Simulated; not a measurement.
Consider the formal exchange of groups at the Al–B bond: `B[O][AlH][BH2]` + `O=C(O)CS` → `B[O][AlH][CH2]S` + `BC(=O)O`.

Isolated molecules relaxed with PBE0-D4/def2-TZVP; ΔE leaves out vibrations. CCSD(T)/CBS adds triple-zeta CCSD(T) − MP2 to the extrapolated MP2 energy (def2 sets, frozen cores). Functionals use def2-TZVPP. Each species was taken in one conformer, which may not be the lowest.

(1) Is it downhill or uphill in electronic energy at CCSD(T)/CBS, and by how much? (Best estimate.)

(2) What do these levels give: PBE-D4, r2SCAN-D4, ωB97X-V, ωB97M-V, B2PLYP, PBE, HF/def2-TZVPP, MP2/def2-TZVPP, CCSD/def2-TZVPP, SCS-MP2/def2-QZVPP, MP2/CBS(def2), CCSD/CBS(def2)? (Best estimate.)

Largest T1 diagnostic among the species: 0.019.

Results:

(1) The program gave: Downhill: ΔE = -12.7 kcal/mol.

(2) The program gave: PBE-D4 -14.1, r2SCAN-D4 -14.5, ωB97X-V -11.8, ωB97M-V -13.4, B2PLYP -13.8, PBE -14.0, HF/def2-TZVPP -10.2, MP2/def2-TZVPP -13.5, CCSD/def2-TZVPP -11.3, SCS-MP2/def2-QZVPP -12.9, MP2/CBS(def2) -14.3, CCSD/CBS(def2) -12.1 kcal/mol.

From PBE to PBE0 (25 % exact exchange), in def2-TZVPP and without D4, ΔE moves by +1.7 kcal/mol. In def2-TZVPP, CCSD(T) changes the Hartree–Fock value by −1.7 kcal/mol (the triples alone add −0.6 kcal/mol) and MP2 changes it by −3.3 kcal/mol.

Wall times of runs on species here (7 to 11 atoms): PBE-D4/def2-TZVPP single point (4 runs), 1.6 to 3.3 s each on 2 to 4 threads; PBE0-D4/def2-TZVP vibrational analysis (3 runs), 59 s to 2.9 min each on 2 threads. They ran on Arm Neoverse V1 or Arm Neoverse V2. The hosts were shared with other jobs. The program was a development build.
